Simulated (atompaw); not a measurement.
How hard is this caesium PAW (atompaw) potential?

atompaw 4.2.0.5 input, output lines left out:

```
Cs 55
GGA-PBE scalarrelativistic loggrid 2001 logderivrange -4 5 226
6 6 5 0 0 0
6 0 1
6 1 0
5 2 0
0 0 0
c
c
c
c
v
v
c
c
c
v
v
c
c
v
2
3.00 2.45 2.95 2.40
n
n
y
1.4
n
custom rrkj gramschmidtortho sinc
3 0.5 troulliermartins
2.90
3.00
2.35
3.00
3.00
3.00
```

The pseudo-atom Hamiltonian at the reference potential is diagonalised in spherical Bessel functions j_l(qr) that vanish at 20 bohr, with q² up to the cutoff. All-electron valence levels (Ry): 5s -1.9648, 6s -0.1533, 5p -0.9936, 6p -0.0543, 5d -0.0282.

Task: How do the lowest levels (Ry) of each channel move with the cutoff, and are there ghosts?

Result:

```
cutoff (Ry)     s #1     s #2     s #3    s #4     p #1     p #2    p #3     d #1    d #2    f #1  Σ f·Δε (mRy)
          8  -1.9648  -0.1538   0.0097  0.1424  -0.9827  -0.0517  0.0578  -0.0270  0.0543  0.0751          65.9
         10  -1.9648  -0.2046  -0.1503  0.0101  -0.9897  -0.0530  0.0568  -0.0276  0.0539  0.0751          26.4
         12  -1.9648  -1.8292  -0.1532  0.0099  -0.9925  -0.0535  0.0563  -0.0277  0.0538  0.0751           6.6
         15  -2.7235  -1.9647  -0.1533  0.0099  -0.9935  -0.0536  0.0562  -0.0277  0.0538  0.0751           0.9
         18  -3.3730  -1.9648  -0.1533  0.0098  -0.9935  -0.0536  0.0562  -0.0277  0.0538  0.0751           0.4
         21  -3.5608  -1.9648  -0.1533  0.0098  -0.9935  -0.0536  0.0562  -0.0278  0.0538  0.0750           0.4
        400  -3.6978  -1.9648  -0.1533  0.0098  -0.9936  -0.0537  0.0562  -0.0278  0.0538  0.0750           0.0
```

Result: ghost state, extra bound levels that the all-electron valence spectrum of the same l lacks: s at -50.3 eV (a true bound ghost makes a file unfit for plane-wave use); 10 mRy is reached at 12 Ry and 1 mRy at 15 Ry.

Time and hardware: the atompaw run behind this needed 7.6 s on one thread (processor not recorded).
